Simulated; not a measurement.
Values are calculated unless marked as measured or tabulated.
All-electron atom: V+ in [Ar] 3d4. Code: a radial shooting solver on a logarithmic mesh with Libxc functionals. Model: non-relativistic Kohn-Sham, PBE, spin-polarised, spherical densities, point nucleus; open shells are filled with parallel spins first.

Radial electron density D(r) = 4 pi r^2 rho(r):

r (bohr),D(r) (e/bohr),spin D(r)
0.002183,0.4429,-0.0000429
0.002481,0.5644,-0.0000546
0.00282,0.7178,-0.0000694
0.003205,0.9109,-0.0000881
0.003613,1.136,-0.000110
0.004107,1.435,-0.000139
0.004668,1.806,-0.000175
0.005305,2.266,-0.000219
0.006029,2.831,-0.000274
0.006853,3.521,-0.000341
0.007726,4.300,-0.000416
0.008781,5.292,-0.000512
0.009981,6.469,-0.000626
0.01134,7.850,-0.000760
0.01289,9.445,-0.000915
0.01465,11.26,-0.00109
0.01652,13.14,-0.00128
0.01878,15.31,-0.00149
0.02134,17.59,-0.00172
0.02426,19.91,-0.00196
0.02757,22.14,-0.00221
0.03133,24.14,-0.00247
0.03561,25.76,-0.00272
0.04015,26.80,-0.00297
0.04563,27.27,-0.00326
0.05186,27.03,-0.00361
0.05895,26.13,-0.00406
0.067,24.71,-0.00463
0.07614,23.08,-0.00530
0.08585,21.70,-0.00590
0.09758,20.77,-0.00614
0.1109,20.75,-0.00517
0.126,21.79,-0.00150
0.1433,23.76,0.00733
0.1628,26.19,0.0250
0.1836,28.27,0.0542
0.2086,29.50,0.105
0.2371,29.10,0.183
0.2695,26.81,0.297
0.3063,22.92,0.452
0.3482,18.24,0.653
0.3925,14.08,0.882
0.4461,10.81,1.17
0.5071,9.266,1.48
0.5763,9.353,1.80
0.655,10.40,2.10
0.7444,11.50,2.33
0.8461,11.89,2.46
0.954,11.30,2.48
1.084,9.775,2.39
1.232,7.728,2.20
1.401,5.634,1.93
1.592,3.838,1.62
1.809,2.486,1.30
2.04,1.608,1.02
2.318,0.9951,0.750
2.635,0.6104,0.522
2.995,0.3684,0.341
3.404,0.2147,0.208
3.869,0.1180,0.117
4.362,0.06248,0.0622
4.957,0.02856,0.0285
5.634,0.01141,0.0114
6.404,0.003883,0.00388

D(r) has 3 maxima, at r = 0.0467, 0.217, 0.833 bohr, and minima at 0.104, 0.536 bohr, inside which lie 2.13, 10.53 electrons.

Cost: the calculation behind this took 0.17 s of wall time on one thread (processor not recorded).
